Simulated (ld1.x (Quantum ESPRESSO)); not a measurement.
## Pseudopotential generation for La (Z = 57): TM, PBEsol, scalar-relativistic.

- Element: La
- Generator: ld1.x (Quantum ESPRESSO) 7.5
- Type: norm-conserving Troullier–Martins (Kleinman–Bylander form)
- Functional: PBEsol
- Relativity: scalar-relativistic
- Frozen core: [Kr]
- Valence charge: 21
- Reference configuration: 4d10 4f0 5s2 5p6 5d1 6s2 6p0
- Partial waves: 5s (bound): rc 2.75 bohr; 5p (bound): rc 2.45 bohr; 4d (bound): rc 0.95 bohr; 4f (bound, empty): rc 1.40 bohr
- Local potential: all-electron potential smoothed inside 1.40 bohr (lloc = -1)
- Core correction: a·sin(br)/r model core, default radius (core density twice the valence density)

Occupied shells without a wave of their own: 5d, 6s. They enter only through the test configuration that unscreens the potential, and ld1.x also counts them in the model core charge.

**Question.** Does this generation succeed?

**Answer.** No. ld1.x (Quantum ESPRESSO) 7.5 stopped with "run_pseudo: Errors in PS-KS equation": the pseudo-atom solver did not find the valence states with the expected number of nodes, which is the usual sign of a ghost state. Before that it printed "Warning: n=2, l=0 expected 1 nodes, found 2".

The calculation behind this lasted 0.77 s of wall time on one thread (processor not recorded).
